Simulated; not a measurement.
Values are calculated unless marked as measured or tabulated.
Rh3+, configuration [Kr] 4d6. Level of theory: Dirac Kohn-Sham, LDA (Slater exchange, Perdew-Wang correlation), spin-unpolarised, spherical densities, point nucleus; open shells are shared between the two j in proportion to 2j + 1 (a radial shooting solver on a logarithmic mesh with Libxc functionals).

Normalised radial functions P(r) = r R(r) (large component), r in bohr:

```
   r/bohr * 4p1/2, o 4p3/2, + 4d3/2 (the largest magnitude, 1.11, reaches the edge; | marks zero, & curves that meet)
 0.004781                             &
 0.006225                             &*
 0.008171                             +&
  0.01064                             +&
  0.01385                             + &
  0.01804                             + o*
  0.02349                             +  o*
  0.03059                             +    &
  0.03983                             |+     &
  0.05228                             |+      o*
  0.06808                             | +      o*
  0.08864                             |   +    &
   0.1154                             |    *&
   0.1503                            *o        +
   0.1957                    *o       |          +
   0.2548               &             |          +
   0.3345                &            |       +
   0.4356                        o *  | +
   0.5672                      +      |         o*
   0.7385             +               |                     o *
   0.9616       +                     |                          &
    1.252       +                     |                     &
     1.63           +                 |           *o
     2.14                  +          |    &
    2.787                        +    |*o
    3.629                           + &
    4.725                             &
```

4p1/2: eigenvalue -88.946 eV, 2 radial nodes at r = 0.144, 0.464 bohr, <r> = 1.04 bohr, 90 % of the charge inside 1.54 bohr. 4p3/2: eigenvalue -84.869 eV, 2 radial nodes at r = 0.149, 0.476 bohr, <r> = 1.07 bohr, 90 % of the charge inside 1.58 bohr. 4d3/2: eigenvalue -40.022 eV, 1 radial node at r = 0.461 bohr, <r> = 1.36 bohr, 90 % of the charge inside 2.11 bohr.

The calculation behind this took 0.11 s of wall time on one thread of Arm Neoverse V2. The host was shared with other jobs, which can slow a run.
